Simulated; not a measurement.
`BBC` + `N=C([SiH3])S` → `BSC(=N)[SiH3]` + `BC`  (cleavage of the B–B bond)

Isolated molecules relaxed with PBE0-D4/def2-TZVP; ΔE leaves out vibrations. CBS: MP2 limit from def2 TZ/QZ plus the TZ coupled-cluster correction, frozen cores. This one scheme is used for every species. Functionals use def2-TZVPP. B3LYP here is the variant with VWN-RPA as its local correlation; programs differ in this. One conformer a species, not always the lowest.

```
             level  ΔE (kJ/mol)
            PBE-D4        -97.7
          B3LYP-D4       -100.3
           ωB97X-V       -100.0
            B2PLYP       -103.6
    MP2/def2-TZVPP       -114.9
CCSD(T)/def2-TZVPP       -107.6
    MP2/def2-QZVPP       -113.9
     MP2/CBS(def2)       -113.6
```

Q: What does CCSD(T)/CBS give? (Estimate.)

A: the program gave: -106.2 kJ/mol. The listed levels differ from it by 8.5, 5.9, 6.2, 2.6, -8.7, -1.4, -7.7, -7.4 kJ/mol.

Largest T1 diagnostic among the species: 0.015.

In def2-TZVPP, CCSD(T) changes the Hartree–Fock value by −10.6 kJ/mol (the triples alone add −4.1 kJ/mol) and MP2 changes it by −17.9 kJ/mol. The D4 term adds −4.8 kJ/mol with B3LYP and −2.6 kJ/mol with PBE0; it sums over pairs of atoms, weighted by their polarisabilities, and B3LYP, whose exchange is more repulsive, gets the larger term.

CCSD(T)/CBS has its own doubt, a few kJ/mol and more with outer-core shells, so smaller differences from it don't rank the levels.

Wall-clock times of runs on species here (7 to 11 atoms): PBE-D4/def2-TZVPP single point (4 runs), 1.5 to 2.8 s each on 2 to 4 threads; PBE0-D4/def2-TZVP vibrational analysis (3 runs), 38 s to 2.1 min each on 2 threads. They ran on various AMD EPYC, Arm Neoverse and Intel Xeon processors (where recorded). Some hosts were shared with other jobs. The program was a development build.
